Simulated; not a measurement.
Values are calculated unless marked as measured or tabulated.
Valence configurations of Am (all share [Rn]). Code: a radial shooting solver on a logarithmic mesh with Libxc functionals. Model: scalar-relativistic Kohn-Sham, PBE, spin-polarised, spherical densities, finite nucleus; open shells are filled with parallel spins first (spin-orbit coupling, left out, can overturn this in heavy ions); Fermi nuclear charge, rms radius 5.9048 fm. Energies are relative to 5f7 7s2; eigenvalues in eV for spin up.

valence          E (eV)  moment (Bohr magnetons)    e(5f)   e(6d)   e(7p)   e(7s)
5f7 7s2           0.000                        7   -3.712       -       -  -4.039
5f6 6d1 7s2       3.492                        7   -7.208  -2.536       -  -4.709
5f7 6d2           4.381                        9   -2.657  -1.204       -       -
5f7 6d1 7s1       1.671                        9   -3.014  -1.356       -  -4.064
5f5 7s2 7p2      15.586                        7  -16.304       -  -3.181  -7.850
5f6 6d2 7s1       4.516                        9   -6.140  -2.166       -  -4.569
5f7 6d0.5 7s1.5   0.945                        8   -3.359  -1.430       -  -4.071
5f6 7s2 7p1       5.174                        7   -9.844       -  -2.190  -6.050
5f7 7s1 7p1       2.234                        9   -5.153       -  -1.887  -5.232
5f5 6d2 7s2       9.491                        7  -10.750  -3.518       -  -5.209

NIST lists [Rn] 5f7 7s2 as the ground configuration; this level of theory agrees among the configurations tried. The energies are those of spherical high-spin densities, not of single terms.

Time and hardware: 10 timed runs behind this took 0.45 to 0.48 s of wall time each (median 0.46 s), on one thread (processor not recorded).
